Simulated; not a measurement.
Reaction (substitution at a C–Al bond): `CO[CH](C)[AlH2]` + H–F → `COC(C)F` + `[AlH3]`

Gas-phase electronic energies from the program, PBE0-D4/def2-TZVP geometries. CBS: MP2 limit from def2 TZ/QZ plus the TZ coupled-cluster correction, frozen cores. This one scheme is used for every species. DFT in def2-TZVPP. Each species was taken in one conformer, which may not be the lowest.

(1) Is it downhill or uphill in electronic energy at CCSD(T)/CBS, and by how much? (Best estimate.)

(2) What do these levels give: revPBE-D4, r2SCAN-D4, revPBE, r2SCAN, SCS-MP2/def2-TZVPP, MP2/CBS(def2)? (Estimate.)

Largest T1 diagnostic among the species: 0.011.

Answers

(1) The calculation gave: Uphill: ΔE = +3.0 kJ/mol.

(2) The program gave: revPBE-D4 3.9, r2SCAN-D4 -10.0, revPBE -6.3, r2SCAN -11.6, SCS-MP2/def2-TZVPP -4.1, MP2/CBS(def2) 13.0 kJ/mol.

In def2-TZVPP, CCSD(T) changes the Hartree–Fock value by +37.2 kJ/mol (the triples alone add +3.9 kJ/mol) and MP2 changes it by +47.1 kJ/mol. At CCSD(T), def2-SVP lies −31.1 kJ/mol from the extrapolated value and def2-TZVPP −6.5 kJ/mol. The D4 term adds +9.5 kJ/mol with B3LYP and +5.3 kJ/mol with PBE0; it sums over pairs of atoms, weighted by their polarisabilities, and B3LYP, whose exchange is more repulsive, gets the larger term.

B3LYP here is the variant with VWN-RPA as its local correlation; programs differ in this.

Wall times of runs on species here (2 to 14 atoms): revPBE-D4/def2-TZVPP single point (4 runs), 0.15 to 2.1 s each; PBE0-D4/def2-TZVPP single point (4 runs), 0.15 to 2.9 s each; PBE0-D4/def2-TZVP relaxation (4 runs), 0.76 to 29 s each; PBE0-D4/def2-TZVP vibrational analysis (4 runs), 1.2 s to 2.6 min each. They ran on 2 to 4 threads of Intel Xeon Platinum 8581C (where recorded). Some hosts were shared with other jobs. The program was a development build.
